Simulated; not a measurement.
The numbers below are computed, except where a source is named.
All-electron atom: Rn in [Rn].

Code: a radial shooting solver on a logarithmic mesh with Libxc functionals. Model: Dirac Kohn-Sham, PBE, spin-unpolarised, spherical densities, point nucleus.

Energy parts (eV):
| part | energy |
|---|---|
| total | -642769.53 |
| kinetic | 763049.05 |
| electron-nucleus | -1639053.39 |
| Hartree | 244783.67 |
| exchange-correlation | -11548.86 |

Orbitals (lengths in bohr, moments of r in powers of bohr; <r^-3> diverges for s and p1/2; r(90%) holds 90 % of the orbital's charge):
| orbital | occ. | eigenvalue (eV) | r(90%) | <r^-3> | <r> | small-component weight |
|---|---|---|---|---|---|---|
| 1s1/2 | 2 | -98455.36 | 0.0277 | - | 0.01503 | 1.09e-01 |
| 2s1/2 | 2 | -17909.89 | 0.0984 | - | 0.06249 | 2.54e-02 |
| 2p1/2 | 2 | -17226.67 | 0.0857 | - | 0.05102 | 2.55e-02 |
| 2p3/2 | 4 | -14474.95 | 0.0982 | 27700 | 0.06045 | 2.21e-02 |
| 3s1/2 | 2 | -4391.355 | 0.240 | - | 0.1625 | 8.62e-03 |
| 3p1/2 | 2 | -4082.544 | 0.231 | - | 0.1532 | 8.56e-03 |
| 3p3/2 | 4 | -3460.139 | 0.255 | 6674 | 0.1703 | 7.57e-03 |
| 3d3/2 | 4 | -2960.991 | 0.229 | 1178 | 0.1475 | 7.46e-03 |
| 3d5/2 | 6 | -2830.750 | 0.236 | 940.4 | 0.1526 | 7.20e-03 |
| 4s1/2 | 2 | -1046.610 | 0.511 | - | 0.3564 | 3.03e-03 |
| 4p1/2 | 2 | -910.6870 | 0.517 | - | 0.3563 | 2.93e-03 |
| 4p3/2 | 4 | -754.2472 | 0.567 | 1689 | 0.3915 | 2.55e-03 |
| 4d3/2 | 4 | -534.9257 | 0.583 | 274.6 | 0.3924 | 2.34e-03 |
| 4d5/2 | 6 | -505.7955 | 0.599 | 213.7 | 0.4034 | 2.25e-03 |
| 4f5/2 | 6 | -219.5411 | 0.635 | 49.65 | 0.4044 | 1.90e-03 |
| 4f7/2 | 8 | -212.5015 | 0.644 | 46.83 | 0.4102 | 1.86e-03 |
| 5s1/2 | 2 | -200.7107 | 1.09 | - | 0.7695 | 8.83e-04 |
| 5p1/2 | 2 | -151.5377 | 1.16 | - | 0.8116 | 7.93e-04 |
| 5p3/2 | 4 | -118.8556 | 1.28 | 349.6 | 0.8957 | 6.69e-04 |
| 5d3/2 | 4 | -48.5716 | 1.56 | 42.53 | 1.058 | 4.81e-04 |
| 5d5/2 | 6 | -44.1557 | 1.62 | 32.46 | 1.093 | 4.54e-04 |
| 6s1/2 | 2 | -21.7111 | 2.70 | - | 1.868 | 1.68e-04 |
| 6p1/2 | 2 | -10.3409 | 3.31 | - | 2.235 | 1.15e-04 |
| 6p3/2 | 4 | -6.7883 | 3.89 | 35.20 | 2.596 | 8.39e-05 |

The highest occupied level is 6p3/2 at -6.788 eV. For comparison, the ionisation energy in NIST's Atomic Spectra Database is 10.749 eV (measured). In exact Kohn-Sham theory the highest level is minus the ionisation energy, but local and semilocal functionals leave it too shallow, through self-interaction and a potential that decays too fast; potentials with the right tail come closer. The density falls to 0.001 e/bohr^3 at r = 4.58 bohr. Summed over all electrons, <r^2> = 76.47 bohr^2, which gives a Langevin (diamagnetic) susceptibility term of -60.6 x 10^-6 cm^3/mol.

Cost: the calculation behind this took 0.18 s on one thread (processor not recorded).
